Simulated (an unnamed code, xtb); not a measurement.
## Ranking isomers of COSSn

3 gas-phase structures of COSSn, found in a search over its isomers (lower ones may exist). Each was relaxed with GFN2-xTB:

A. a singlet given by its coordinates
B. `S=[C]1[O][Sn]1`, a singlet
C. a triplet given by its coordinates

A (Å):

```xyz
4

C    -1.0852   -3.7382    1.6602
O    -1.9602   -4.3429    2.1772
S    -0.6548   -3.7656   -0.1391
Sn    0.6148   -2.4061    1.4071
```

Close contacts (Å): C1–O2 1.18, C1–S3 1.85, C1–Sn4 2.17, S3–Sn4 2.42.

C (Å):

```yaml
atoms:
  - { symbol: C, position_ang: [-1.0037, -3.4991, 1.5857] }
  - { symbol: O, position_ang: [-0.8181, -2.3842, 1.1229] }
  - { symbol: S, position_ang: [-1.6666, -4.4044, 2.7027] }
  - { symbol: Sn, position_ang: [0.3462, -3.9710, -0.2859] }
```

Close contacts (Å): C1–O2 1.22, C1–S3 1.58, C1–Sn4 2.36, O2–Sn4 2.42.

Question: Make a reasoned guess at their ranking by r2SCAN-D4/def2-SVP single-point energy.

Answer: Calculated order at r2SCAN-D4/def2-SVP: A (0.0), C (22.6), B (22.6) kcal/mol. Less than 1 kcal/mol parts C and B, so the order within that pair means little.

Energies above the lowest of each column, in kcal/mol (a dash: not run or not comparable):

```json
{"structure": "A", "GFN2-xTB": "0.0", "HF/STO-3G": "0.0", "r2SCAN-D4/def2-SVP": "0.0"}
{"structure": "C", "GFN2-xTB": "–", "HF/STO-3G": "43.7", "r2SCAN-D4/def2-SVP": "22.6"}
{"structure": "B", "GFN2-xTB": "22.8", "HF/STO-3G": "35.9", "r2SCAN-D4/def2-SVP": "22.6"}
```

Every level run on A puts it lowest or level with the lowest. Some further structures that were screened fall inside this span and aren't listed. Frequencies (PBE0-D3(BJ)/def2-SVP) were run for A alone. GFN2-xTB has no spin polarisation and isn't compared across spin states. Open shells are spin-unrestricted. Atoms past krypton carry core potentials in the def2 sets, without spin–orbit terms.

Programs: unnamed code, xtb 6.7.1.

Wall-clock times with 4 atoms in the input: unnamed code (9 runs), 0.88 to 38 s each. They ran on one thread of Arm Neoverse V1. The hosts were shared with other jobs. The unnamed code was a development build.
